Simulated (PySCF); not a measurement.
Isomers of C4H14FNSi2.

All values: PBE0/pcSseg-1 (PySCF) at GFN2-xTB geometries, gas phase, one conformer each.

(1) Rank by the lowest IAO charge on any atom, highest value first.
A. `[CH3:1][SiH2:2][CH2:3][C@H:4]([CH2:5][F:6])[SiH2:7][NH2:8]` with C1–Si2–C3–C4 -169°, Si2–C3–C4–C5 -69°, C3–C4–C5–F6 177°, C3–C4–Si7–N8 -58°, C4–Si7–N8–H -51° and 174°
B. `[CH3:1][NH:2][CH2:3][C@@H:4]([SiH3:5])[Si@H:6]([CH3:7])[F:8]` with C1–N2–C3–C4 85°, N2–C3–C4–Si5 35°, C3–C4–Si6–C7 53°
C. `[CH3:1][CH2:2][Si@@H:3]([CH2:4][F:5])[CH2:6][NH:7][SiH3:8]` with C1–C2–Si3–C4 179°, C2–Si3–C4–F5 173°, C2–Si3–C6–N7 175°, Si3–C6–N7–Si8 -156°
D. `[CH3:1][NH:2][C:3]([CH3:4])([CH3:5])[SiH2:6][SiH2:7][F:8]` with C1–N2–C3–C4 -51°, N2–C3–Si6–Si7 35°, C3–Si6–Si7–F8 167°

(2) Rank by dipole moment, lowest first.
A. `[CH3:1][CH2:2][Si@@H:3]([CH2:4][F:5])[CH2:6][NH:7][SiH3:8]` with C1–C2–Si3–C4 179°, C2–Si3–C4–F5 173°, C2–Si3–C6–N7 175°, Si3–C6–N7–Si8 -156°
B. `[CH3:1][N:2]([CH3:3])[Si@H:4]([SiH3:5])[CH2:6][CH2:7][F:8]` with C1–N2–Si4–Si5 75°, N2–Si4–C6–C7 -158°, Si4–C6–C7–F8 -56°
C. `[CH3:1][SiH2:2][CH2:3][C@H:4]([CH2:5][F:6])[SiH2:7][NH2:8]` with C1–Si2–C3–C4 -169°, Si2–C3–C4–C5 -69°, C3–C4–C5–F6 177°, C3–C4–Si7–N8 -58°, C4–Si7–N8–H -51° and 174°
D. `[CH3:1][NH:2][C:3]([CH3:4])([CH3:5])[SiH2:6][SiH2:7][F:8]` with C1–N2–C3–C4 -51°, N2–C3–Si6–Si7 35°, C3–Si6–Si7–F8 167°
E. `[CH3:1][C@H:2]([NH2:3])[CH2:4][SiH2:5][SiH2:6][CH2:7][F:8]` with C1–C2–N3–H 62° and -56°, C1–C2–C4–Si5 -179°, C2–C4–Si5–Si6 -52°, C4–Si5–Si6–C7 95°, Si5–Si6–C7–F8 45°

(3) Rank by the highest IAO charge on any atom, highest value first.
A. `[CH3:1][SiH2:2][CH2:3][C@H:4]([CH2:5][F:6])[SiH2:7][NH2:8]` with C1–Si2–C3–C4 -169°, Si2–C3–C4–C5 -69°, C3–C4–C5–F6 177°, C3–C4–Si7–N8 -58°, C4–Si7–N8–H -51° and 174°
B. `[CH3:1][NH:2][CH2:3][C@@H:4]([SiH3:5])[Si@H:6]([CH3:7])[F:8]` with C1–N2–C3–C4 85°, N2–C3–C4–Si5 35°, C3–C4–Si6–C7 53°
C. `[CH3:1][C@H:2]([NH2:3])[CH2:4][SiH2:5][SiH2:6][CH2:7][F:8]` with C1–C2–N3–H 62° and -56°, C1–C2–C4–Si5 -179°, C2–C4–Si5–Si6 -52°, C4–Si5–Si6–C7 95°, Si5–Si6–C7–F8 45°
D. `[CH3:1][N:2]([CH3:3])[Si@H:4]([SiH3:5])[CH2:6][CH2:7][F:8]` with C1–N2–Si4–Si5 75°, N2–Si4–C6–C7 -158°, Si4–C6–C7–F8 -56°
E. `[CH3:1][NH:2][C:3]([CH3:4])([CH3:5])[SiH2:6][SiH2:7][F:8]` with C1–N2–C3–C4 -51°, N2–C3–Si6–Si7 35°, C3–Si6–Si7–F8 167°

Results:

(1) D (-0.558 e), C (-0.675 e), B (-0.741 e), A (-0.843 e).

(2) C (2.15 D), B (2.39 D), A (2.70 D), D (3.70 D), E (4.09 D).

(3) B (+1.210 e), A (+0.887 e), E (+0.812 e), D (+0.747 e), C (+0.455 e).

All values together:

| SMILES | μ (D) | HOMO (eV) | LUMO (eV) | lowest IAO charge (e) | highest IAO charge (e) | lowest Hirshfeld charge (e) | highest Hirshfeld charge (e) |
| --- | --- | --- | --- | --- | --- | --- | --- |
| CNC[C@@H]([SiH3])[Si@H](C)F | 3.60 | -6.96 | 0.90 | -0.741 (C) | +1.210 (Si) | -0.218 (C) | +0.440 (Si) |
| CC[Si@@H](CF)CN[SiH3] | 2.70 | -6.48 | 0.52 | -0.675 (N) | +0.896 (Si) | -0.246 (N) | +0.366 (Si) |
| CN(C)[Si@H]([SiH3])CCF | 2.39 | -6.20 | 0.15 | -0.551 (C) | +0.747 (Si) | -0.177 (N) | +0.302 (Si) |
| C[C@H](N)C[SiH2][SiH2]CF | 4.09 | -7.22 | 0.05 | -0.555 (N) | +0.455 (Si) | -0.181 (N) | +0.241 (Si) |
| CNC(C)(C)[SiH2][SiH2]F | 3.70 | -6.70 | -0.41 | -0.558 (F) | +0.812 (Si) | -0.225 (F) | +0.325 (Si) |
| C[SiH2]C[C@H](CF)[SiH2]N | 2.15 | -7.33 | 0.64 | -0.843 (N) | +0.887 (Si) | -0.314 (N) | +0.361 (Si) |

Conformers: `[CH3:1][NH:2][CH2:3][C@@H:4]([SiH3:5])[Si@H:6]([CH3:7])[F:8]` with C1–N2–C3–C4 85°, N2–C3–C4–Si5 35°, C3–C4–Si6–C7 53°; `[CH3:1][CH2:2][Si@@H:3]([CH2:4][F:5])[CH2:6][NH:7][SiH3:8]` with C1–C2–Si3–C4 179°, C2–Si3–C4–F5 173°, C2–Si3–C6–N7 175°, Si3–C6–N7–Si8 -156°; `[CH3:1][N:2]([CH3:3])[Si@H:4]([SiH3:5])[CH2:6][CH2:7][F:8]` with C1–N2–Si4–Si5 75°, N2–Si4–C6–C7 -158°, Si4–C6–C7–F8 -56°; `[CH3:1][C@H:2]([NH2:3])[CH2:4][SiH2:5][SiH2:6][CH2:7][F:8]` with C1–C2–N3–H 62° and -56°, C1–C2–C4–Si5 -179°, C2–C4–Si5–Si6 -52°, C4–Si5–Si6–C7 95°, Si5–Si6–C7–F8 45°; `[CH3:1][NH:2][C:3]([CH3:4])([CH3:5])[SiH2:6][SiH2:7][F:8]` with C1–N2–C3–C4 -51°, N2–C3–Si6–Si7 35°, C3–Si6–Si7–F8 167°; `[CH3:1][SiH2:2][CH2:3][C@H:4]([CH2:5][F:6])[SiH2:7][NH2:8]` with C1–Si2–C3–C4 -169°, Si2–C3–C4–C5 -69°, C3–C4–C5–F6 177°, C3–C4–Si7–N8 -58°, C4–Si7–N8–H -51° and 174°.

Run times: 6 timed runs behind this (PBE0/pcSseg-1 NMR shielding; inputs of 22 atoms) took 33 to 93 s of wall time each (median 47 s), on one thread of various Arm Neoverse processors. The hosts were shared with other jobs.
